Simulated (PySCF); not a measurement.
A structure optimised at B3LYP-D3(BJ)/def2-SVP, used in a PySCF frequency run:

```xyz
15

C      1.1422    -1.0265     0.0000
C      0.0354    -0.0139     0.0000
C      0.0912     0.8598    -1.2588
C      0.0912     0.8598     1.2588
N     -1.2852    -0.7010     0.0000
H      1.4550    -1.4981    -0.9370
H      1.4550    -1.4981     0.9370
H      0.0387     0.2382    -2.1685
H     -0.7587     1.5585    -1.2743
H      1.0299     1.4330    -1.2974
H     -0.7587     1.5585     1.2743
H      0.0387     0.2382     2.1685
H      1.0299     1.4330     1.2974
H     -1.3472    -1.3158    -0.8145
H     -1.3472    -1.3158     0.8145
```
Charge 0, spin multiplicity 2.

**Question.** Write its SMILES, formula and point group.

**Answer.** [CH2]C(C)(C)N, C4H10N, Cs

**Question.** What are its rotational constants (standard atomic weights)?

**Answer.** 4.8272, 4.6989, 4.5210 GHz
